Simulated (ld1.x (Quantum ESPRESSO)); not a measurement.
**Ra: PAW pseudisation with LDA (PZ), scalar-relativistic reference atom.**

The input file (ld1.x (Quantum ESPRESSO) 7.5):

```
&input
   title='Ra', zed=88., rel=1, dft='PZ', iswitch=3,
   config='[Rn] 6d0 7s1.5 7p0',
   nld=3, rlderiv=4.95, eminld=-2.0, emaxld=5.0, deld=0.02
 /
 &inputp
   pseudotype=3, lpaw=.true., tm=.true., lloc=-1, rcloc=4.50,
   nlcc=.true., new_core_ps=.true.,
   which_augfun='GAUSS', rmatch_augfun=2.90,
   file_pseudopw='Ra.UPF', file_wfcaegen='ae.wfc', file_wfcncgen='nc.wfc', file_beta='beta', file_chi='chi', file_wfcusgen='us.wfc'
 /
6
7S  1  0   1.50   0.00  3.50  4.55  0.0
7S  1  0   0.00  -0.05  3.50  4.55  0.0
7P  2  1   0.00   0.00  3.40  4.25  0.0
7P  2  1   0.00   4.70  3.40  4.25  0.0
6D  3  2   0.00   0.00  3.25  4.45  0.0
6D  3  2   0.00   0.60  3.25  4.45  0.0
 &test
   configts(1)='6d0 7s1.5 7p0'
 /
```

Command:

```bash
ld1.x < Ra.in > Ra.out
```

The program printed (shortened: banner, matrices, multipoles, cross overlaps and the repeated all-electron block are left out):

```
[... start of the log left out ...]
     s(6P/6P) =  1.000000  <r> =   2.0910  <r2> =    4.9368  r(max) =   1.8407
     s(6D/6D) =  1.000000  <r> =   3.8153  <r2> =   17.1401  r(max) =   2.9232
     s(7S/7S) =  1.000000  <r> =   4.4418  <r2> =   22.1285  r(max) =   3.8968
     s(7P/7P) =  1.000000  <r> =   6.0315  <r2> =   40.8448  r(max) =   5.3263

     ------------------------ End of All-electron run ------------------------

     --------------------- Generating PAW atomic setup --------------------

      Generating local potential from pseudized AE potential:
      Matching radius rcloc =   4.5000

      Local pseudo, rcloc= 4.471 Estimated cut-off energy=     3.15 Ry

      Computing core charge for nlcc:

       r > 3.31 : true rho core
      Core charge pseudized with two Bessel functions
      Integrated core pseudo-charge :   7.92
      Wfc-us  7S rcutus= 4.584  Estimated cut-off energy=     6.02 Ry
      Wfc-us  7S rcutus= 4.584  Estimated cut-off energy=     3.10 Ry
      Wfc-us  7P rcutus= 4.253  Estimated cut-off energy=     9.32 Ry
      Wfc-us  7P rcutus= 4.253  Estimated cut-off energy=     6.11 Ry
      Wfc-us  6D rcutus= 4.471  Estimated cut-off energy=     5.79 Ry
      Wfc-us  6D rcutus= 4.471  Estimated cut-off energy=    10.88 Ry

     Required augmentation: GAUSS   radius:    2.900000
     Message from routine us2paw:
     GAUSS augmentation functions are ususally harder than BESSEL; use BESSEL instead unless you have discontinuity in local potential

 %%%%%%%%%%%%%%%%%%%%%%%%%%%%%%%%%%%%%%%%%%%%%%%%%%%%%%%%%%%%%%%%%%%%%%%%%%%%%%
     Error in routine new_paw_hamiltonian (1):
     negative rho
 %%%%%%%%%%%%%%%%%%%%%%%%%%%%%%%%%%%%%%%%%%%%%%%%%%%%%%%%%%%%%%%%%%%%%%%%%%%%%%

     stopping ...
```

The run stopped because the spherical valence density built from the smooth waves and the augmentation charge turned negative at some radius.

The run took about 0.2 s on one core of a shared server CPU.
